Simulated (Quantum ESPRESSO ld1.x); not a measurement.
Species: U3+. Configuration: [Rn] 5f3. Method: scalar-relativistic Kohn-Sham, LDA (Slater exchange, Perdew-Zunger correlation), spin-polarised, spherical densities, point nucleus; open shells are filled with parallel spins first; computed with ld1.x of Quantum ESPRESSO 7.5.

Normalised radial functions P(r) = r R(r), r in bohr:

r            6d up
0.0007453   0.0000
0.001018    0.0000
0.001391    0.0000
0.0019      0.0000
0.002596    0.0001
0.003547    0.0002
0.004845    0.0005
0.006619    0.0012
0.009043    0.0027
0.01235     0.0059
0.01688     0.0126
0.02306     0.0255
0.0315      0.0484
0.04303     0.0839
0.05879     0.1272
0.08032     0.1567
0.1097      0.1310
0.1499      0.0168
0.2048     -0.1474
0.2798     -0.2192
0.3822     -0.0703
0.5222      0.2151
0.7133      0.3448
0.9745      0.1209
1.331      -0.3208
1.819      -0.6623
2.485      -0.6979
3.395      -0.4655
4.638      -0.1888
6.336      -0.0414
8.656      -0.0041

6d up (empty): eigenvalue -22.743 eV, 3 radial nodes at r = 0.155, 0.414, 1.07 bohr, <r> = 2.52 bohr, 90 % of the charge inside 3.67 bohr.

The calculation behind this needed 0.97 s (wall time) on one thread (processor not recorded).
